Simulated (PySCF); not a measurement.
Members of one family of related compounds. Computed with TDDFT CAM-B3LYP/def2-SVPD, vertical, gas phase, core orbitals frozen in the response (PySCF 2.14.0, density-fitted response routines). Geometries: PBE0-D3(BJ)/def2-SVP; one conformer of each isolated species. Triplets are in the Tamm–Dancoff approximation. Relativistic effects are left out although some hold elements past zinc.

Question: Rank by computed S1–T1 gap, lowest first.
A. `BCBc1ccccc1`
B. `BCBCC(F)(F)F`
C. `BCBN1CCCC1`
D. `BCBBr`

Answer: D (0.31 eV), B (0.62 eV), C (0.93 eV), A (1.12 eV).

| SMILES | S1−T1 (eV) | S1 (eV) | T1 (eV) | S1 mainly | T1 mainly | f(S1) |
| --- | --- | --- | --- | --- | --- | --- |
| BCBBr | 0.31 | 4.93 | 4.63 | H→L (82%) | H→L (76%) | 0.005 |
| BCBCC(F)(F)F | 0.62 | 5.62 | 5.00 | H→L (87%) | H→L (79%) | 0.005 |
| BCBN1CCCC1 | 0.93 | 5.34 | 4.41 | H→L (82%) | H→L (84%) | 0.126 |
| BCBc1ccccc1 | 1.12 | 4.75 | 3.63 | H→L (81%) | H-1→L (68%) | 0.018 |

H and L stand for HOMO and LUMO. For `BCBc1ccccc1` the leading configurations of S1 and T1 differ. Singlets come from full response and triplets from the Tamm–Dancoff approximation.

Run times: 4 timed runs behind this (TDDFT CAM-B3LYP/def2-SVPD; inputs of 9 to 21 atoms) took 75 s to 12 min of wall time each, on one thread of Arm Neoverse N1 or Arm Neoverse V2 (where recorded). Some hosts were shared with other jobs, which can slow a run.
